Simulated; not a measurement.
Reactions of `CC(O)(F)[SeH]`.

Calculated with an electronic-structure code (gas phase, PBE0-D4/def2-TZVP geometries, no zero-point term in ΔE). CCSD(T)/CBS adds triple-zeta CCSD(T) − MP2 to the extrapolated MP2 energy (def2 sets, frozen cores). This one scheme is used for every species. Functionals use def2-TZVPP. B3LYP here is the variant with VWN-RPA as its local correlation; programs differ in this. For Se outer-core shells are correlated without core-valence functions, which leaves a few kJ/mol of doubt a bond. Scalar relativity is left out up to krypton. One conformer a species, not always the lowest.

```csv
reaction,B3LYP-D4 (eV),ωB97M-V (eV)
`CC(O)(F)[SeH]` + `C=O` → `O=C[SeH]` + `CC(O)F`,-0.54,-0.45
`CC(O)(F)[SeH]` + `CO[SiH2]F` → `F[SiH2]OC[SeH]` + `CC(O)F`,-0.06,-0.04
`CC(O)(F)[SeH]` + `C#CC=C` → `C=CC#C[SeH]` + `CC(O)F`,-0.10,-0.03
`CC(O)(F)[SeH]` + `C[SiH](O)O` → `CO[SiH](C)O` + `OC(F)[SeH]`,0.76,0.84
`CC(O)(F)[SeH]` + `OCBF` → `COCBF` + `OC(F)[SeH]`,0.67,0.73
`CC(O)(F)[SeH]` + ethane → `CC[SeH]` + `CC(O)F`,0.02,0.01
`CC(O)(F)[SeH]` + `C=C(F)[SiH3]` → `C=C(F)[SiH2][SeH]` + `CC(O)F`,-1.09,-1.10
`CC(O)(F)[SeH]` + H–F → `CC(O)(F)F` + H₂Se,-0.34,-0.40
`CC(O)(F)[SeH]` + `OPO` → `OP(O)[SeH]` + `CC(O)F`,-0.80,-0.74
```

**Question.** Give the CCSD(T)/CBS values in the same order. (Best estimate.)

**Answer.** The calculation gave: -0.44, -0.05, -0.03, 0.88, 0.78, -0.01, -1.13, -0.23, -0.75 eV.

Largest T1 diagnostic: 0.015, for `C=O`.

Wall-clock times of runs on species here (2 to 13 atoms): PBE0-D4/def2-TZVPP single point (22 runs), 0.15 to 13 s each on 2 to 4 threads, plus one NVIDIA H100 GPU for one of the runs; PBE0-D4/def2-TZVP vibrational analysis (16 runs), 1.2 s to 5.5 min each on 2 to 4 threads. They ran on various AMD EPYC, Arm Neoverse and Intel Xeon processors (where recorded). Some hosts and some GPUs were shared, and the program was a development build.
